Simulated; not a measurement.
Species: No13+. Configuration: [Hg] 5f(5/2: 6, 7/2: 1) 6p(1/2: 2, 3/2: 0) (the NIST ground configuration). All-electron calculation, Dirac Kohn-Sham, PBE, spin-unpolarised, spherical densities, finite nucleus; Fermi nuclear charge, rms radius 5.9 fm (estimated from 0.836 A^(1/3) + 0.57 fm). Program: a radial shooting solver on a logarithmic mesh with Libxc functionals.

Radial electron density D(r) = 4 pi r^2 rho(r):

```
   r/bohr * D(r) (the largest magnitude, 202, reaches the edge; | marks zero)
 0.001773 |                    *
 0.002048 |                       *
 0.002365 |                          *
 0.002731 |                             *
 0.003154 |                                 *
 0.003613 |                                    *
 0.004173 |                                       *
 0.004819 |                                          *
 0.005566 |                                            *
 0.006428 |                                             *
 0.007364 |                                             *
 0.008505 |                                            *
 0.009822 |                                           *
  0.01134 |                                         *
   0.0131 |                                        *
  0.01501 |                                       *
  0.01733 |                                       *
  0.02002 |                                         *
  0.02312 |                                             *
   0.0267 |                                                 *
  0.03059 |                                                    *
  0.03533 |                                                      *
   0.0408 |                                                     *
  0.04712 |                                                  *
  0.05441 |                                              *
  0.06284 |                                            *
    0.072 |                                             *
  0.08315 |                                                  *
  0.09603 |                                                     *
   0.1109 |                                                     *
   0.1281 |                                               *
   0.1467 |                                        *
   0.1695 |                                   *
   0.1957 |                                    *
    0.226 |                                       *
    0.261 |                                        *
   0.2991 |                                   *
   0.3454 |                          *
   0.3989 |                  *
   0.4606 |              *
    0.532 |              *
   0.6095 |             *
   0.7039 |           *
   0.8129 |        *
   0.9388 |      *
    1.084 |   *
    1.252 | *
    1.435 |*
    1.657 *
    1.913 *
     2.21 *
    2.552 *
    2.924 *
```

D(r) has 4 maxima, at r = 0.00713, 0.0359, 0.102, 0.247 bohr, and minima at 0.0155, 0.0633, 0.178 bohr, inside which lie 2.14, 10.75, 30.25 electrons.

The run behind this took 0.24 s of wall time on one thread (processor not recorded).
